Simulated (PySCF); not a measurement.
## Heavy-atom effects in SMILES [InH3], H₃In

Geometry:
```json
{"atom": "In1", "x (Å)": "0.022", "y (Å)": "-0.024", "z (Å)": "-0.007"}
{"atom": "H2", "x (Å)": "1.755", "y (Å)": "-0.007", "z (Å)": "0.014"}
{"atom": "H3", "x (Å)": "-0.858", "y (Å)": "1.470", "z (Å)": "-0.038"}
{"atom": "H4", "x (Å)": "-0.835", "y (Å)": "-1.530", "z (Å)": "0.000"}
```

Level of theory for the GIAO shieldings: PBE0/pcJ-1 (dyall-v2z on In), isolated molecule, Gaussian nuclear model, structure from PBE0-D3(BJ)/def2-SVP (PySCF 2.14.0).

Equivalent atoms are averaged.

Isotropic shieldings, Schrödinger Hamiltonian:
| atoms | σ (ppm) |
| --- | --- |
| In1 | 2474 |
| H2/H3/H4 | 25.35 |

(1) Give the shieldings of the two-component calculation and the changes.

(2) How much does spin–orbit coupling lower the total energy, and what happens to the HOMO–LUMO gap?

Results:

(1) 
```
   atoms  place against the nearest atom past Zn  scalar change  spin change  σ, full (ppm)
     In1                                  itself            -62         +834           3246
H2/H3/H4                                  bonded          -0.54        -5.30          19.51
```

Scalar change: spin-free X2C less non-relativistic. Spin change: spin–orbit X2C less spin-free X2C; at a heavy nucleus it also holds the spin-dependent field terms, which shield all compounds of the element alike (a few ppm at F already). At H2/H3/H4 (bonded): deshielded by 5.30 ppm, so its chemical shift rises against a spin-free estimate.

(2) With screened-nuclear spin–orbit coupling the energy falls by 19.9 eV, nearly all of it in the cores of the heavy atoms; the gap goes from 6.29 to 6.24 eV.

Run times: 3 timed runs behind this (PBE0/pcJ-1 In:dyall-v2z NMR shielding; inputs of 4 atoms) took 7 to 28 s of wall time each, on one thread of Arm Neoverse V1. The hosts were shared with other jobs.
